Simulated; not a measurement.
Reactions of `CB(O)[SiH3]`.

Isolated molecules relaxed with PBE0-D4/def2-TZVP; ΔE leaves out vibrations. CCSD(T)/CBS adds triple-zeta CCSD(T) − MP2 to the extrapolated MP2 energy (def2 sets, frozen cores). This one scheme is used for every species, atoms too. Double bonds are as drawn, so ΔE can hold a change between cis and trans. DFT in def2-TZVPP. Open shells (•) are unrestricted, without spin–orbit coupling. Spin–orbit coupling would lower the free atoms: a little for B, C, O, Si. One conformer a species, not always the lowest.

```csv
reaction,PBE-D4 (kcal/mol),ωB97X-V (kcal/mol),CCSD(T)/CBS(def2) (kcal/mol)
`CB(O)[SiH3]` + H₂ → `OB[SiH3]` + CH₄,-2.3,-4.1,-3.8
`CB(O)[SiH3]` → `C[SiH2]BO`,4.3,3.4,3.2
`CB(O)[SiH3]` + `C/C=C\F` → `CB(O)/C=C/F` + `C[SiH3]`,-17.3,-19.2,-19.7
`CB(O)[SiH3]` → B• + C• + 7 H• + O• + Si•,956.9,950.9,947.0
```

Largest T1 diagnostic: 0.014, for `OB[SiH3]`.

Wall-clock times of runs on species here: CCSD(T)/def2-TZVPP single point (8 runs), 0.1 s to 7.1 min each. They ran on 2 to 4 threads of various Arm Neoverse and Intel Xeon processors (where recorded). Some shared hosts; development build.
